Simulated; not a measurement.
Starting geometry of a relaxation: [GaH3]+ (intended: bonds Ga1–H2, Ga1–H3, Ga1–H4), bond Ga1-H4 stretched by 0.9 A.

```xyz
4

Ga     0.0512     0.1545     0.1554
H      0.7212    -0.2823     1.5029
H     -0.2626     1.6667    -0.1096
H     -0.5098    -1.5388    -1.5488
```
Charge +1, spin multiplicity 2.

Method: frozen-core CCSD(T)/def2-TZVP, unrestricted.

After 9 energy evaluations the energy has fallen by 0.87 eV and only Ga1–H2 and Ga1–H3 are ordinary bonds, in a nearly linear H–Ga–H unit. Ga1–H4 has shortened (2.47 → 2.11 Å) but stays a long, weak contact, beyond 1.2 times the sum of covalent radii, so the cation is T-shaped. The end point (C2v): minimum.

Final geometry:
```xyz
4

Ga     0.1074     0.3241     0.3261
H      0.6865    -0.6949     1.3113
H     -0.4204     1.4980    -0.5030
H     -0.3734    -1.1271    -1.1345
```

At the end point <S²> of the reference = 0.75. Bonds are judged by distance (1.2 times the sum of covalent radii, 1.32 for bridging hydrogen, 1.5 where pieces are held stiffly; atoms across a flat four-ring of two O, N, S or halogen bridges, and doubly bridged s-block atoms, are not joined).
